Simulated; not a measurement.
`Sc1sc(-c2sc(-c3sc(-c4sc(-c5sc(-c6sc(S)c7c6OCCO7)c6c5OCCO6)c5c4OCCO5)c4c3OCCO4)c3c2OCCO3)c2c1OCCO2`: single points at one geometry.

```yaml
crystal:
  periodic: [false, false, false]
  atoms:
    - {symbol: S, position_ang: [11.352529, -3.237915, -1.933080]}
    - {symbol: C, position_ang: [10.047973, -2.517996, -1.008200]}
    - {symbol: S, position_ang: [8.427789, -2.350240, -1.657995]}
    - {symbol: C, position_ang: [7.807319, -1.657254, -0.169115]}
    - {symbol: C, position_ang: [6.426272, -1.271480, -0.043436]}
    - {symbol: S, position_ang: [5.558385, -0.597926, -1.417197]}
    - {symbol: C, position_ang: [4.057873, -0.458233, -0.510542]}
    - {symbol: C, position_ang: [2.854094, 0.065712, -1.081775]}
    - {symbol: S, position_ang: [1.373860, 0.279100, -0.155302]}
    - {symbol: C, position_ang: [0.490174, 0.898487, -1.545807]}
    - {symbol: C, position_ang: [-0.887805, 1.287831, -1.421635]}
    - {symbol: S, position_ang: [-1.979397, 0.432284, -0.340601]}
    - {symbol: C, position_ang: [-3.344429, 1.460799, -0.752853]}
    - {symbol: C, position_ang: [-4.629984, 1.272966, -0.137108]}
    - {symbol: S, position_ang: [-5.210239, -0.339922, 0.259318]}
    - {symbol: C, position_ang: [-6.712137, 0.273654, 0.938836]}
    - {symbol: C, position_ang: [-7.702869, -0.578397, 1.530414]}
    - {symbol: S, position_ang: [-9.177416, 0.036634, 2.264180]}
    - {symbol: C, position_ang: [-9.719257, -1.572036, 2.716925]}
    - {symbol: S, position_ang: [-11.191646, -1.824219, 3.633691]}
    - {symbol: C, position_ang: [-8.793228, -2.530867, 2.318578]}
    - {symbol: C, position_ang: [-7.664376, -1.969198, 1.648765]}
    - {symbol: O, position_ang: [-6.632018, -2.729032, 1.171728]}
    - {symbol: C, position_ang: [-6.620496, -4.035427, 1.751170]}
    - {symbol: C, position_ang: [-8.018496, -4.641155, 1.739517]}
    - {symbol: O, position_ang: [-8.929142, -3.868693, 2.527634]}
    - {symbol: C, position_ang: [-6.744220, 1.664204, 0.822006]}
    - {symbol: C, position_ang: [-5.575563, 2.229902, 0.233326]}
    - {symbol: O, position_ang: [-5.401461, 3.577215, 0.111157]}
    - {symbol: C, position_ang: [-6.633290, 4.289285, 0.226047]}
    - {symbol: C, position_ang: [-7.442162, 3.798124, 1.420745]}
    - {symbol: O, position_ang: [-7.791935, 2.419847, 1.266000]}
    - {symbol: C, position_ang: [-2.953194, 2.407106, -1.700537]}
    - {symbol: C, position_ang: [-1.569828, 2.328203, -2.054402]}
    - {symbol: O, position_ang: [-0.981940, 3.216380, -2.906450]}
    - {symbol: C, position_ang: [-1.937187, 3.907279, -3.710997]}
    - {symbol: C, position_ang: [-3.105526, 4.403668, -2.867807]}
    - {symbol: O, position_ang: [-3.801942, 3.312941, -2.265481]}
    - {symbol: C, position_ang: [1.322667, 0.940990, -2.665459]}
    - {symbol: C, position_ang: [2.646830, 0.487888, -2.396795]}
    - {symbol: O, position_ang: [3.625043, 0.444299, -3.349572]}
    - {symbol: C, position_ang: [3.096897, 0.530587, -4.675617]}
    - {symbol: C, position_ang: [2.030064, 1.615710, -4.763993]}
    - {symbol: O, position_ang: [0.922812, 1.319113, -3.913173]}
    - {symbol: C, position_ang: [4.259629, -0.902800, 0.798033]}
    - {symbol: C, position_ang: [5.580175, -1.371129, 1.061788]}
    - {symbol: O, position_ang: [5.939982, -1.901504, 2.265771]}
    - {symbol: C, position_ang: [4.808640, -2.223088, 3.076587]}
    - {symbol: C, position_ang: [3.779748, -1.099545, 3.058695]}
    - {symbol: O, position_ang: [3.268425, -0.907897, 1.737974]}
    - {symbol: C, position_ang: [8.826815, -1.579150, 0.780189]}
    - {symbol: C, position_ang: [10.085682, -2.077647, 0.311100]}
    - {symbol: O, position_ang: [11.206636, -2.084548, 1.082392]}
    - {symbol: C, position_ang: [11.080105, -1.271672, 2.252832]}
    - {symbol: C, position_ang: [9.716095, -1.448970, 2.907910]}
    - {symbol: O, position_ang: [8.673332, -1.040369, 2.024264]}
    - {symbol: H, position_ang: [11.914772, -2.084990, -2.415996]}
    - {symbol: H, position_ang: [-12.054557, -2.011316, 2.585025]}
    - {symbol: H, position_ang: [-6.238490, -3.982630, 2.797004]}
    - {symbol: H, position_ang: [-5.921985, -4.646029, 1.146715]}
    - {symbol: H, position_ang: [-8.008882, -5.659393, 2.175339]}
    - {symbol: H, position_ang: [-8.388707, -4.706475, 0.690101]}
    - {symbol: H, position_ang: [-6.372241, 5.359108, 0.345911]}
    - {symbol: H, position_ang: [-7.229355, 4.169684, -0.708461]}
    - {symbol: H, position_ang: [-8.393056, 4.358266, 1.513121]}
    - {symbol: H, position_ang: [-6.853214, 3.934398, 2.356974]}
    - {symbol: H, position_ang: [-1.402608, 4.756931, -4.179707]}
    - {symbol: H, position_ang: [-2.311843, 3.233430, -4.516327]}
    - {symbol: H, position_ang: [-3.841824, 4.942657, -3.496082]}
    - {symbol: H, position_ang: [-2.734079, 5.097583, -2.078214]}
    - {symbol: H, position_ang: [2.661642, -0.451438, -4.972708]}
    - {symbol: H, position_ang: [3.950676, 0.758605, -5.343144]}
    - {symbol: H, position_ang: [2.469725, 2.601361, -4.484603]}
    - {symbol: H, position_ang: [1.629591, 1.685043, -5.794467]}
    - {symbol: H, position_ang: [5.191349, -2.388398, 4.102918]}
    - {symbol: H, position_ang: [4.337266, -3.166947, 2.715684]}
    - {symbol: H, position_ang: [4.244356, -0.155306, 3.425893]}
    - {symbol: H, position_ang: [2.912865, -1.345243, 3.702451]}
    - {symbol: H, position_ang: [11.892334, -1.579815, 2.940200]}
    - {symbol: H, position_ang: [11.228347, -0.199788, 1.984859]}
    - {symbol: H, position_ang: [9.569995, -2.514693, 3.201468]}
    - {symbol: H, position_ang: [9.633257, -0.816524, 3.813490]}
basis:
  gaussian: {orbitals: def2-SVP, fitting: {mean_field: def2-universal-jkfit}, initial_orbitals: start.molden}
hamiltonian: {xc: pbe0, dispersion: d4}
scf: {omitted_lower_state_checks: [starts]}
output: {orbitals: {seedname: orbitals}}
```

The file start.molden holds the orbitals of an earlier run on this structure, at another level or in another basis.

```sh
$ dft run in.yaml --threads 11 --pin off --events-out ev --progress --plain --max-ram 174080MiB --backend cuda --devices 0, --max-vram 75GiB
```

Shortened log:

```
Functional definition: PBE0
5116 factors; integrals over basis functions are off by at most 3.4e-1 eV
mean field evaluation 1: about -148824.6343 eV, gradient 2.4e1 eV
mean field evaluation 2: about -148826.0347 eV, gradient 9.8e-1 eV
mean field evaluation 4: about -148826.0309 eV, gradient 1.2e-1 eV
mean field evaluation 8: about -148826.0309 eV, gradient 9.1e-6 eV
mean field -148826.03093059 eV, -5469.2557587923 hartree, gradient 9.1e-6 eV, S^2 0.000000; 0 other end points of the search recorded, 0 dependent functions left out
reference -148826.03103321 eV, -5469.2557625635 hartree; 233, 233 occupied and 713, 713 virtual orbitals, 5116 factors
Total energy: -148829.62462029 eV, -5469.3878244530 hartree
Checks for a lower state left out: starts
```

It took 15 s on 11 threads of AMD EPYC 7R13 on a shared host and a whole NVIDIA H100 80GB HBM3, peak host memory 1.3 GiB.

As the first input, with `gaussian: {orbitals: def2-TZVP, fitting: {mean_field: def2-universal-jkfit}, initial_orbitals: start.molden}` (abridged; 18 s):

```
Functional definition: PBE0
mean field -148924.14966356 eV, -5472.8615557218 hartree, gradient 1.5e-5 eV, S^2 0.000000
Total energy: -148927.74336773 eV, -5472.9936219138 hartree
Checks for a lower state left out: starts
```

First input, but with `gaussian: {orbitals: def2-TZVP, fitting: {mean_field: def2-universal-jkfit}, initial_orbitals: start.molden}`, `hamiltonian: {xc: r2scan, dispersion: d4}` (abridged; 15 s):

```
Functional definition: r2SCAN
mean field -148986.17700965 eV, -5475.1410186467 hartree, gradient 2.9e-5 eV, S^2 0.000000
Total energy: -148987.42355957 eV, -5475.1868285114 hartree
Checks for a lower state left out: starts
```

Geometry: PBE-D4/def2-SVP.

Single mean-field runs in def2-SVP, def2-TZVP are fitted with def2-universal-jkfit.
